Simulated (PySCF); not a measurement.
Electronic structure of Po³⁺ (polonium, charge +3) at the UHF level

Configuration: [Xe] 4f14 5d10 6s2 6p1, 2P determinant. All numbers are calculated (PySCF 2.14, the spin-free X2C one-electron Hamiltonian (Gaussian nucleus), in x2c-TZVPPall).

```
Total energy                                                  : -22189.674131 hartree
One-electron energy                                           : -30232.0951 hartree
Hartree (Coulomb) energy                                      : 8447.9141 hartree
Exchange energy                                               : -405.4932 hartree
⟨S²⟩                                                          : 0.7549
⟨L²⟩                                                          : 2.014
Sum of ⟨r⟩                                                    : 41.72 bohr
Sum of ⟨r²⟩                                                   : 44.63 bohr²
Traceless quadrupole moment −½Σ⟨3z² − r²⟩ along its main axis : -2.61 e·bohr²
Langevin diamagnetic susceptibility                           : -35.3 ×10⁻⁶ cm³/mol
```

| shell | electrons | mean orbital energy (eV) | spread (eV) | rms radius, mean of both spins (bohr) |
| --- | --- | --- | --- | --- |
| 1s α | 1 | -93655.7 | 0 | 0.0175 |
| 1s β | 1 | -93655.6 | 0 | 0.0175 |
| 2s α | 1 | -17086.2 | 0 | 0.0706 |
| 2s β | 1 | -17086.2 | 0 | 0.0706 |
| 2p α | 3 | -14659.0 | 0.025 | 0.0654 |
| 2p β | 3 | -14659.0 | 0.068 | 0.0654 |
| 3s α | 1 | -4243.5 | 0 | 0.180 |
| 3s β | 1 | -4243.4 | 0 | 0.180 |
| 3p α | 3 | -3539.1 | 0.019 | 0.183 |
| 3p β | 3 | -3539.0 | 0.163 | 0.183 |
| 3d α | 5 | -2802.0 | 0.097 | 0.168 |
| 3d β | 5 | -2802.0 | 0.140 | 0.168 |
| 4s α | 1 | -1050.0 | 0 | 0.393 |
| 4s β | 1 | -1049.9 | 0 | 0.393 |
| 4p α | 3 | -814.39 | 0.082 | 0.419 |
| 4p β | 3 | -814.30 | 0.334 | 0.419 |
| 4d α | 5 | -534.80 | 0.233 | 0.444 |
| 4d β | 5 | -534.76 | 0.325 | 0.444 |
| 4f α | 7 | -230.06 | 0.284 | 0.466 |
| 4f β | 7 | -230.02 | 0.358 | 0.466 |
| 5s α | 1 | -226.20 | 0 | 0.865 |
| 5s β | 1 | -225.98 | 0 | 0.865 |
| 5p α | 3 | -156.20 | 0.134 | 0.980 |
| 5p β | 3 | -156.00 | 0.736 | 0.980 |
| 5d α | 5 | -71.643 | 0.494 | 1.24 |
| 5d β | 5 | -71.427 | 0.872 | 1.24 |
| 6s α | 1 | -48.578 | 0 | 2.08 |
| 6s β | 1 | -46.177 | 0 | 2.08 |
| 6p α | 1 | -34.592 | 0 | 2.52 |

Spin-orbit coupling, absent here, splits the open shell strongly.

Densities and radii are taken from the X2C orbitals without a picture-change correction, which distorts them close to the nucleus.

Spin-orbit constants ζ (cm⁻¹) from the X2C one-electron operator on these orbitals: bare nucleus, nucleus screened by l(l+1)(2l+1)/3 electrons, and screened by the Breit-Pauli mean field of the electrons.

```json
{"shell": "2p", "bare": "12020000", "screened nucleus": "11740000", "mean field": "n/a"}
{"shell": "3p", "bare": "2739000", "screened nucleus": "2673000", "mean field": "n/a"}
{"shell": "3d", "bare": "419300", "screened nucleus": "369400", "mean field": "n/a"}
{"shell": "4p", "bare": "670900", "screened nucleus": "655000", "mean field": "n/a"}
{"shell": "4d", "bare": "94170", "screened nucleus": "82960", "mean field": "n/a"}
{"shell": "4f", "bare": "20250", "screened nucleus": "13500", "mean field": "n/a"}
{"shell": "5p", "bare": "124700", "screened nucleus": "121700", "mean field": "n/a"}
{"shell": "5d", "bare": "12300", "screened nucleus": "10830", "mean field": "n/a"}
{"shell": "6p", "bare": "16470", "screened nucleus": "16080", "mean field": "n/a"}
```

To first order the Landé constant is A = 16080 cm⁻¹, so the lowest level has J = 1/2 and lies 1.99 eV below the centre of the term. First order in ζ underestimates the shift of the j = l − 1/2 level at high Z.
